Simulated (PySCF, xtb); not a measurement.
bifluoride (F2H), SMILES F.[F-] (of its parts, which are bonded in the computed structure), charge -1, multiplicity 1.

Harmonic wavenumbers (cm⁻¹) from GFN2-xTB (xtb) at its own minimum, in rising order: 490, 1176, 1176, 1517.

Task: What does PBE0-D3(BJ)/def2-TZVPD (PySCF 2.14.0) give at its own minimum? (Estimate from the structure and the level; the computed values follow.)

Result: 633, 1313, 1313, 1427. Paired by order, the mean absolute difference is 127 cm⁻¹ and the zero-point energies are 6.2 and 6.7 kcal/mol.
